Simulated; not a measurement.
Question: Isoelectronic series with 69 electrons, all held in the configuration [Xe] 4f13 6s2, which need not be the ground one along the series. Calculated with a radial shooting solver on a logarithmic mesh with Libxc functionals: Dirac Kohn-Sham, PBE, spin-unpolarised, spherical densities, finite nucleus; open shells fill j = l - 1/2 first; Fermi nuclear charge, rms radius of each element as measured or else 0.836 A^(1/3) + 0.57 fm. Total energies (hartree) and orbital eigenvalues (eV):

ion    E (hartree)      4f7/2      4f5/2      6s1/2      5p3/2
Tm     -13580.7078    -2.5421    -3.7368    -3.8771   -25.2765
Yb+    -14073.9252   -17.7708   -19.1631   -10.9226   -37.8692
Lu2+   -14578.0133   -36.7432   -38.3486   -19.6290   -52.9058
Hf3+   -15093.0570   -58.6603   -60.4959   -29.7051   -69.8157
Ta4+   -15619.0592   -83.1771   -85.2611   -41.0144   -88.3729
W5+    -16156.1062  -110.0898  -112.4417   -53.4773  -108.4537
Re6+   -16704.3038  -139.2612  -141.9014   -67.0415  -129.9795
Os7+   -17263.7037  -170.5915  -173.5414   -81.6704  -152.8960
Ir8+   -17834.4953  -204.0043  -207.2865   -97.3378  -177.1630
Pt9+   -18416.7057  -239.4401  -243.0781  -114.0237  -202.7503
Au10+  -19010.5012  -276.8504  -280.8689  -131.7137  -229.6343
Tl12+  -20233.2768  -357.4436  -362.3015  -170.0645  -287.2203
Pb13+  -20862.5238  -400.5656  -405.8847  -190.7117  -317.8948
Bi14+  -21503.8800  -445.5382  -451.3475  -212.3343  -349.8093
Po15+  -22157.4414  -492.3410  -498.6709  -234.9300  -382.9555

Estimate the row of Hg11+.

Answer: E (hartree) -19615.9663; 4f7/2 -316.1960; 4f5/2 -320.6208; 6s1/2 -150.3966; 5p3/2 -257.7961.

Cost: 16 timed runs behind this took 0.15 to 0.31 s of wall time each (median 0.16 s), on one thread (processor not recorded).
